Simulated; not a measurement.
The numbers below are computed, except where a source is named.
Isoelectronic series with 80 electrons, each ion in its NIST ground configuration. Level of theory: scalar-relativistic Kohn-Sham, r2SCAN, spin-polarised, spherical densities, finite nucleus; meta-GGA in the generalised Kohn-Sham scheme; Fermi nuclear charge, rms radius of each element as measured or else 0.836 A^(1/3) + 0.57 fm (a radial shooting solver on a logarithmic mesh with Libxc functionals). Total energies (hartree) and orbital eigenvalues (eV):

| ion | configuration | E (hartree) | 6s | 5d | 5p | 4f |
|---|---|---|---|---|---|---|
| Hg | [Hg] | -19620.2429 | -7.0380 | -10.2384 | -68.3438 | -96.9816 |
| At5+ | [Hg] | -22857.4748 | -68.9816 | -94.6877 | -174.2309 | -251.8179 |
| Th10+ | [Hg] | -26413.8004 | -160.9325 | -217.5319 | -320.7457 | -461.8496 |
| Am15+ | [Hg] | -30309.1659 | -279.6056 | -372.8615 | -501.9316 | -719.7756 |
| Fm20+ | [Hg] | -34569.0844 | -424.7147 | -558.8339 | -716.3413 | -1023.030 |

Time and hardware: 5 timed runs behind this took 0.25 to 0.27 s of wall time each (median 0.26 s), on one thread (processor not recorded).
